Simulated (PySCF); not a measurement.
Problem. Write Cartesian coordinates for `C(/CC(N(C)C)=O)=C/F` as optimised with GFN2-xTB.

Solution. 
```xyz
19
C6H10FNO angstrom
C     -1.1361    0.8829    0.6612
N     -0.9811    0.1617   -0.5804
C     -1.8861    0.5428   -1.6424
C     -0.1614   -0.8947   -0.7714
O     -0.1019   -1.4895   -1.8305
C      0.7356   -1.2963    0.4015
C      1.9941   -0.4900    0.3582
C      2.4566    0.2683    1.3346
F      1.8128    0.3981    2.5150
H     -1.8191    0.3651    1.3424
H     -0.1828    1.0292    1.1603
H     -1.5541    1.8639    0.4398
H     -1.7080   -0.1135   -2.4916
H     -1.7047    1.5774   -1.9412
H     -2.9230    0.4396   -1.3155
H      0.2313   -1.1963    1.3608
H      0.9908   -2.3460    0.2371
H      2.5615   -0.5425   -0.5579
H      3.3658    0.8493    1.3125
```

Orientation and origin are arbitrary. Atoms count from 1 in this order. The 3 C–N bonds span 1.351 Å (N2–C4, drawn single) to 1.446 Å (N2–C3, drawn single), a spread of 0.095 Å. The C–C distances run from 1.320 Å (C7=C8, drawn double) to 1.530 Å (C4–C6, drawn single), a spread of 0.210 Å. Of the pairs four or more bonds apart, O5···H13 is among the closest relative to their van der Waals radii: 2.22 Å, 81 % of the sum of Bondi's values. N2 (amide nitrogen) is planar (angles 125.3°, 118.8° and 115.6°, sum 359.7°, 0.04 Å off the plane of its three neighbours).

Bonds between heavy atoms (Å): C1–N2 1.444, N2–C3 1.446, N2–C4 1.351, C4=O5 1.216, C4–C6 1.530, C6–C7 1.495, C7=C8 1.320, C8–F9 1.351.

Structure optimised with GFN2-xTB, isolated species.

Point group: C1 (no symmetry element, even within 0.4 Å). GFN2-xTB frequencies: not computed here. One conformer, not necessarily the lowest (C1–N2–C4–O5 178°, N2–C4–C6–C7 -86°, C4–C6–C7–C8 124°).

Run time: the PBE0/pcSseg-1 NMR shielding run behind this (19 atoms in its input) took 40 s of wall time on one thread (processor not recorded).
